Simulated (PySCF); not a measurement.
H6Al2O4, charge -1, doublet, at the geometry of the source list (a state made from the parent by changing its charge; the spin is typed, not shown lowest) (in this run its highest filled SCF level lies above zero, so its values depend strongly on the basis, on diffuse functions most of all); CAMB3LYP/STO-3G in PySCF.

Here is a job for PySCF.
```python
from pyscf import gto, scf, dft

mol = gto.M(
    atom='''
Al    1.266300   -0.061900   -0.022200
Al   -1.271500    0.060800    0.027000
H    -0.057300    1.227500    0.023900
O     2.015800   -0.002900    1.430800
H     2.377700    0.039300    2.300900
O     1.953600    0.017400   -1.505100
H     2.259000    0.035900   -2.398000
H     0.053000   -1.223800   -0.006600
O    -1.977700   -0.035400    1.499800
H    -2.267600   -0.076500    2.397300
O    -2.010000    0.016000   -1.432300
H    -2.341300    0.003600   -2.315500
''',
    basis='sto-3g',
    charge=-1,
    spin=1,
    verbose=5,
)

mf = dft.UKS(mol)
mf.xc = 'camb3lyp'
mf.kernel()
```

Problem. Write the output that PySCF gives for this input, abridged.

Solution. 
```
PySCF version 2.14.0

[INPUT] verbose = 5
[INPUT] max_memory = 4000
[INPUT] num. atoms = 12
[INPUT] num. electrons = 65
[INPUT] charge = -1
[INPUT] spin (= nelec alpha-beta = 2S) = 1
[INPUT] symmetry False subgroup None
[INPUT] Mole.unit = angstrom
[INPUT] Symbol           X                Y                Z      unit          X                Y                Z       unit  Magmom
[...]
[INPUT] ---------------- BASIS SET ----------------
[INPUT] l, kappa, [nprim/nctr], expnt,             c_1 c_2 ...
[INPUT] H
[...]
                                0.62391373        0.53532814
                                0.1688554         0.44463454
[INPUT] O
[...]
                                23.808861         0.53532814
                                6.4436083         0.44463454
[...]
                                1.1695961         0.39951283
                                0.380389          0.70011547
[...]
                                1.1695961         0.60768372
                                0.380389          0.39195739
[INPUT] Al
[...]
                                64.01186067       0.5353281423
                                17.32410761       0.4446345422
[...]
                                4.391813233       0.3995128261
                                1.42835397        0.7001154689
[...]
                                0.3893265318      0.2255954336
                                0.1523797659      0.900398426
[...]
                                4.391813233       0.6076837186
                                1.42835397        0.3919573931
[...]
                                0.3893265318      0.5951670053
                                0.1523797659      0.462001012

nuclear repulsion = 361.32857280772
number of shells = 28
number of NR pGTOs = 132
number of NR cGTOs = 44
basis = sto-3g
ecp = {}

******** <class 'pyscf.dft.uks.UKS'> ********
method = UKS
initial guess = minao
damping factor = 0
level_shift factor = 0
DIIS = <class 'pyscf.scf.diis.CDIIS'>
diis_start_cycle = 1
diis_space = 8
diis_damp = 0
SCF conv_tol = 1e-09
SCF conv_tol_grad = None
SCF max_cycles = 50
direct_scf = True
direct_scf_tol = 1e-13
number electrons alpha = 33  beta = 32
XC library pyscf.dft.libxc version 7.1.2
    S. Lehtola, C. Steigemann, M. J. T. Oliveira, and M. A. L. Marques,  SoftwareX 7, 1–5 (2018)
XC functionals = camb3lyp
    T. Yanai, D. P. Tew, and N. C. Handy,  Chem. Phys. Lett. 393, 51 (2004)
radial grids:
    Treutler-Ahlrichs [JCP 102, 346 (1995); DOI:10.1063/1.469408] (M4) radial grids

becke partition: Becke, JCP 88, 2547 (1988); DOI:10.1063/1.454033
pruning grids: <function nwchem_prune>
grids dens level: 3
symmetrized grids: False
atomic radii adjust function: <function treutler_atomic_radii_adjust>
small_rho_cutoff = 0
Set gradient conv threshold to 3.16228e-05
atom Al rad-grids = 80, ang-grids = [ 50  50  50  50  50  50  50  50  50  50  50  50  50  50  50  50  50  50
  50  50  50  50  50  86  86  86  86  86  86  86  86  86  86  86  86  86
 350 350 350 350 350 350 350 350 350 434 434 434 434 434 434 434 434 434
 434 434 434 434 434 434 434 434 434 350 350 350 350 350 350 350 350 350
 350 350 350 350 350 350 350 350]
atom H rad-grids = 50, ang-grids = [ 50  50  50  50  50  50  50  50  50  50  50  50  50  50  50  86  86  86
  86 266 266 266 266 266 302 302 302 302 302 302 302 302 302 302 302 302
 302 266 266 266 266 266 266 266 266 266 266 266 266 266]
atom O rad-grids = 75, ang-grids = [ 50  50  50  50  50  50  50  50  50  50  50  50  50  50  50  50  50  50
  50  50  50  50  50  86  86  86  86  86  86  86  86  86 266 266 266 266
 266 266 266 302 302 302 302 302 302 302 302 302 302 302 302 302 302 302
 302 302 302 302 302 266 266 266 266 266 266 266 266 266 266 266 266 266
 266 266 266]
tot_boxes 3536, boxes in each direction [14 11 15]
Padding 0 grids
tot grids = 153536
nelec by numeric integration = [31.51002589 31.51002589]
[...]
  8.71657866e-01  8.98717837e-01  9.12915875e-01  1.06273518e+00]
multiplicity <S^2> = 0.75380252  2S+1 = 2.0037989
nelec by numeric integration = [32.99999682 31.99999615]
E1 = -1824.3593151353507  E2 = 684.196172443952  Ecoul = 759.3873461694711  Exc = -75.19117372551908
cycle= 8 E= -778.834569883679  delta_E= -1.16e-08  |g|= 1.92e-05  |ddm|= 0.000328
  alpha mo_energy =
[-5.51952151e+01 -5.51951516e+01 -1.85275770e+01 -1.85274769e+01
 -1.85274308e+01 -1.85273251e+01 -3.75005726e+00 -3.74947536e+00
 -2.23820774e+00 -2.23691055e+00 -2.23551746e+00 -2.23511370e+00
 -2.23486706e+00 -2.23348705e+00 -6.91206295e-01 -6.90130804e-01
 -6.82184402e-01 -6.81692115e-01 -2.95261417e-01 -2.61319040e-01
 -2.11002621e-01 -2.08170468e-01 -1.58404558e-01 -8.41694211e-02
  1.82253189e-02  3.61082118e-02  5.47244909e-02  5.60139053e-02
  6.01276844e-02  6.53156724e-02  6.59203951e-02  7.01768341e-02
  3.16634946e-01  5.30139191e-01  5.40727311e-01  6.38295847e-01
  6.78824862e-01  6.84513158e-01  7.05301145e-01  7.66681080e-01
  8.57611419e-01  8.85025702e-01  9.00745341e-01  1.04465497e+00]
  beta  mo_energy =
[-5.51912690e+01 -5.51912064e+01 -1.85249305e+01 -1.85248325e+01
 -1.85248111e+01 -1.85246852e+01 -3.74384718e+00 -3.74325900e+00
 -2.23375987e+00 -2.23252372e+00 -2.23165194e+00 -2.23049578e+00
 -2.23014539e+00 -2.22969955e+00 -6.86062701e-01 -6.84989203e-01
 -6.77081151e-01 -6.76547222e-01 -2.83110206e-01 -2.50143848e-01
 -2.01804168e-01 -1.98288797e-01 -1.49664698e-01 -8.01569386e-02
  2.39139464e-02  4.08958711e-02  5.88597568e-02  6.05110406e-02
  6.30147190e-02  6.80724081e-02  6.85794466e-02  7.07017828e-02
  4.75987180e-01  5.64553079e-01  5.67908687e-01  6.56941124e-01
  6.92707600e-01  6.98781804e-01  7.29232117e-01  7.81539753e-01
  8.71657681e-01  8.98717664e-01  9.12915323e-01  1.06273509e+00]
multiplicity <S^2> = 0.75380467  2S+1 = 2.0038011
nelec by numeric integration = [32.99999682 31.99999615]
E1 = -1824.3593145059888  E2 = 684.196171813963  Ecoul = 759.3873468646545  Exc = -75.19117505069151
cycle= 9 E= -778.834569884306  delta_E= -6.27e-10  |g|= 4.1e-06  |ddm|= 8.33e-05
  alpha mo_energy =
[-5.51952165e+01 -5.51951532e+01 -1.85275758e+01 -1.85274767e+01
 -1.85274268e+01 -1.85273258e+01 -3.75005862e+00 -3.74947674e+00
 -2.23820911e+00 -2.23691189e+00 -2.23551881e+00 -2.23511507e+00
 -2.23486847e+00 -2.23348845e+00 -6.91206043e-01 -6.90130533e-01
 -6.82184097e-01 -6.81691771e-01 -2.95261646e-01 -2.61318757e-01
 -2.11002188e-01 -2.08170161e-01 -1.58404984e-01 -8.41701754e-02
  1.82257172e-02  3.61084261e-02  5.47245398e-02  5.60140150e-02
  6.01280125e-02  6.53158544e-02  6.59205771e-02  7.01769399e-02
  3.16634606e-01  5.30138433e-01  5.40725918e-01  6.38295320e-01
  6.78824580e-01  6.84512000e-01  7.05300952e-01  7.66680073e-01
  8.57611217e-01  8.85025006e-01  9.00744926e-01  1.04465440e+00]
  beta  mo_energy =
[-5.51912705e+01 -5.51912080e+01 -1.85249294e+01 -1.85248320e+01
 -1.85248067e+01 -1.85246861e+01 -3.74384858e+00 -3.74326041e+00
 -2.23376130e+00 -2.23252511e+00 -2.23165339e+00 -2.23049713e+00
 -2.23014678e+00 -2.22970103e+00 -6.86062175e-01 -6.84988668e-01
 -6.77080536e-01 -6.76546670e-01 -2.83110444e-01 -2.50143310e-01
 -2.01803646e-01 -1.98288387e-01 -1.49665847e-01 -8.01586341e-02
  2.39144675e-02  4.08963751e-02  5.88600939e-02  6.05113697e-02
  6.30153883e-02  6.80728255e-02  6.85798298e-02  7.07016163e-02
  4.75986543e-01  5.64552534e-01  5.67907669e-01  6.56941056e-01
  6.92705631e-01  6.98781994e-01  7.29231186e-01  7.81538509e-01
  8.71657906e-01  8.98717395e-01  9.12914896e-01  1.06273429e+00]
multiplicity <S^2> = 0.75380508  2S+1 = 2.0038015
nelec by numeric integration = [32.99999682 31.99999615]
E1 = -1824.359312703203  E2 = 684.1961700111447  Ecoul = 759.3873442815964  Exc = -75.1911742704517
Extra cycle  E= -778.834569884338  delta_E= -3.25e-11  |g|= 1.97e-06  |ddm|= 1.8e-05
converged SCF energy = -778.834569884338  <S^2> = 0.75380508  2S+1 = 2.0038015
```
